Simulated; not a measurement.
Program: an electronic-structure code.

Input file:

```yaml
accuracy: low
crystal:
  lattice:
    - [0.0, 5.43, 5.43]
    - [5.43, 0.0, 5.43]
    - [5.43, 5.43, 0.0]
  atoms:
    - { symbol: Si, position: [0.01785535, -0.04399967, 0.04652298] }
    - { symbol: Si, position: [0.12956452, 0.12648236, 0.12930692] }
    - { symbol: Si, position: [-0.0245825, 0.07111596, 0.49013596] }
    - { symbol: Si, position: [0.14919004, 0.06884892, 0.67239039] }
    - { symbol: Si, position: [0.01304469, 0.50611161, -0.01875603] }
    - { symbol: Si, position: [0.15711548, 0.5338969, 0.16937446] }
    - { symbol: Si, position: [-0.01363087, 0.55160314, 0.50921629] }
    - { symbol: Si, position: [0.10798507, 0.69732678, 0.6067932] }
    - { symbol: Si, position: [0.50769098, -0.01722032, -0.00336702] }
    - { symbol: Si, position: [0.64806745, 0.10589389, 0.12756521] }
    - { symbol: Si, position: [0.5115989, 0.02364923, 0.4866465] }
    - { symbol: Si, position: [0.60280674, 0.13063034, 0.64137223] }
    - { symbol: Si, position: [0.50685282, 0.47612545, 0.0193007] }
    - { symbol: Si, position: [0.64288804, 0.63065088, 0.11589299] }
    - { symbol: Si, position: [0.48357857, 0.52731578, 0.50299803] }
    - { symbol: Si, position: [0.60681193, 0.65540884, 0.64162416] }
    - { symbol: O, position: [0.04539676, 0.30775637, 0.69063382], spin: 1.0 }
magnetization:
  spin_polarized: true
basis:
  ecutwfc: 420.0
kpoints:
  mp_grid: { grid: [2, 2, 2] }
hamiltonian:
  xc: pbe
  dispersion: d3bj
  pseudopotentials: { kind: paw, paw: { folder: soft_1 } }
scf:
  occupations: { method: fermi_dirac, width: 0.05 }
  lower_state_search: "off"
  max_iter: 94
md:
  timestep: 1
  n_steps: 25
  ensemble: nvt_langevin
  temperature: 1260.0
  initial_velocities: maxwell_boltzmann
  seed: 808972
  temperature_schedule: [{ n_steps: 500, end_temperature: 100.0 }]
```

Command:

```bash
$ dft run input.yaml --threads 1 --pin off --max-ram 3072MiB --backend cpu --events-out ev --progress --plain --runs-dir out
```

Problem. What happens when this is run?

Solution. The input was rejected before any iteration.

```
Error: invalid value for `md.temperature_schedule`: takes 500 steps (the sum of its n_steps), more than the run's md.n_steps: 25 — raise that, or shorten the schedule
```

Cost: the PBE-D3(BJ) dynamics run behind this (17 atoms in its input) lasted 0.05 s of wall time on one thread of Arm Neoverse V1, with a peak memory of 0.057 GiB. The host was shared, and the program was a development build.
